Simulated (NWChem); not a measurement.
System: AlH$_{2}$SClF$_{2}$; SMILES of its parts S.[F][Al]([F])[Cl]

Input file for NWChem:

```
start job
memory heap 200 mb stack 900 mb global 1100 mb
geometry units angstroms noautosym nocenter noautoz
  Al     0.604294     0.266181    -0.013159
  F      1.423875     0.089022    -1.442657
  F      1.427962    -0.118641     1.375399
  Cl    -0.892808     1.755272     0.128334
  S     -0.830504    -1.780090    -0.192915
  H      0.123030    -2.706723     0.043727
  H     -1.304638    -1.811989     1.070227
end
basis spherical
  * library 6-31g*
end
dft
  xc hfexch
  iterations 150
  mulliken
end
task dft energy
esp
  recalculate
  probe 0.07
  range 0.3
  factor 1.0
  spacing 0.02
end
task esp
```

Structure relaxed at the B3LYP/6-31G* (spherical d) level.

Atomic charges in e: unrestrained fits to the electrostatic potential beside Mulliken populations; buried atoms are poorly determined by the fit.

Atoms are numbered as in the input.

Question: Give the results of this calculation. (Hartree-Fock/6-31G* (spherical d).) Quantities: ESP Al1; Mulliken Al1; ESP F2; Mulliken F2; ESP F3; Mulliken F3; ESP Cl4; Mulliken Cl4; ESP S5; Mulliken S5; relative RMS misfit of the potential (%).

Answer: 
| Item | Value |
|---|---|
| ESP Al1 | 1.24 |
| Mulliken Al1 | 1.41 |
| ESP F2 | -0.50 |
| Mulliken F2 | -0.60 |
| ESP F3 | -0.54 |
| Mulliken F3 | -0.60 |
| ESP Cl4 | -0.43 |
| Mulliken Cl4 | -0.39 |
| ESP S5 | -0.18 |
| Mulliken S5 | -0.18 |
| relative RMS misfit of the potential (%) | 17 |
